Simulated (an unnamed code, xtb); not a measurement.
One start, two levels: C4H6S (intended: SMILES CC1=C[C@H]1S), torsions set: H6-C1-C2-C4 = 60 deg, C2-C4-S5-H11 = -120 deg.

```xyz
11

C     -0.0241     0.8510    -1.5814
C     -0.1582     0.2853    -0.2105
C     -0.9674    -0.3069     0.8404
C      0.3997    -0.0724     1.0211
S      1.3951    -1.5863     0.9273
H      0.7025     0.2454    -2.1611
H      0.3364     1.8980    -1.5154
H     -1.0105     0.8305    -2.0886
H     -1.9224    -0.6648     1.2087
H      0.6686     0.7676     1.6940
H      0.5804    -2.2476     1.8655
```
Charge 0, spin multiplicity 1.

With GFN2-xTB as run in xtb the first stationary point (minimum) lies 121.0 kJ/mol below the start; the intended bonds are there; point group C1.

What does PBE-D3(BJ)/def2-TZVP, restricted in the unnamed code give from the same start?

The same connectivity: the first stationary point (minimum) lies 118.6 kJ/mol below the start; the intended bonds are there; point group C1.
Distances (Å): C1–C2 1.470, C1–H6 1.102, C1–H7 1.101, C1–H8 1.098, C2–C3 1.302, C2–C4 1.498, C3–C4 1.497, C3–H9 1.084, C4–S5 1.831, C4–H10 1.097, S5–H11 1.354; angles (°): C2–C1–H6 109.9, C2–C1–H7 110.6, C2–C1–H8 111.7, H6–C1–H7 106.7, H6–C1–H8 108.7, H7–C1–H8 109.0, C1–C2–C3 152.9, C1–C2–C4 142.9, C3–C2–C4 64.2, C2–C3–C4 64.3, C2–C3–H9 150.9, C4–C3–H9 144.7, C2–C4–C3 51.6, C2–C4–S5 118.8 (the first ones only). PBE-D3(BJ): Another start of this set ends 105.5 kJ/mol lower at this level (C=C/C=C/S; C1). Bonds are judged by distance (1.2 times the sum of covalent radii, 1.32 for bridging hydrogen, 1.5 where pieces are held stiffly; atoms across a flat four-ring of two O, N, S or halogen bridges, and doubly bridged s-block atoms, are not joined).
